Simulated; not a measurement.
All-electron atom: Db+ in [Rn] 5f14 6d2 7s2.

Method: Dirac Kohn-Sham, exchange-only PBE, spin-unpolarised, spherical densities, point nucleus; open shells fill j = l - 1/2 first; computed with a radial shooting solver on a logarithmic mesh with Libxc functionals.

Energy parts (eV):
part                   energy
total             -1082634.09
kinetic            1466883.13
electron-nucleus  -2926016.92
Hartree             393138.55
exchange            -16638.85

Orbitals (lengths in bohr, moments of r in powers of bohr):
orbital,occ.,eigenvalue (eV),<r>
1s1/2,2,-161823.4,0.01100
2s1/2,2,-31888.82,0.04529
2p1/2,2,-30840.53,0.03589
2p3/2,4,-23246.80,0.04810
3s1/2,2,-8379.648,0.1191
3p1/2,2,-7910.668,0.1111
3p3/2,4,-6101.071,0.1328
3d3/2,4,-5413.645,0.1136
3d5/2,6,-5081.828,0.1197
4s1/2,2,-2301.918,0.2564
4p1/2,2,-2084.280,0.2530
4p3/2,4,-1582.374,0.2937
4d3/2,4,-1254.860,0.2862
4d5/2,6,-1168.993,0.2975
4f5/2,6,-737.6233,0.2782
4f7/2,8,-713.1020,0.2835
5s1/2,2,-556.8708,0.5150
5p1/2,2,-464.9330,0.5282
5p3/2,4,-329.2059,0.6120
5d3/2,4,-198.7041,0.6600
5d5/2,6,-179.0133,0.6873
5f5/2,6,-31.8056,0.8892
5f7/2,8,-28.4787,0.9160
6s1/2,2,-90.7357,1.111
6p1/2,2,-61.7948,1.220
6p3/2,4,-39.0618,1.488
6d3/2,2,-10.2000,2.252
6d5/2,0,-8.9218,2.434
7s1/2,2,-12.4311,2.956
7p1/2,0,-7.5047,3.711
7p3/2,0,-5.7008,4.543

The highest occupied level is 6d3/2 at -10.200 eV. The density falls to 0.001 e/bohr^3 at r = 4.55 bohr. For comparison, the ionisation energy in NIST's Atomic Spectra Database is 14 eV (theoretical). In exact Kohn-Sham theory the highest level is minus the ionisation energy, but local and semilocal functionals leave it too shallow, through self-interaction and a potential that decays too fast; potentials with the right tail come closer. Summed over all electrons, <r^2> = 72.81 bohr^2, which gives a Langevin (diamagnetic) susceptibility term of -57.7 x 10^-6 cm^3/mol.

Beside tabulated values, note that spin-unpolarised runs miss the spin-polarisation part of the exchange energy of open shells.

Time and hardware: the calculation behind this took 0.24 s of wall time on one thread (processor not recorded).
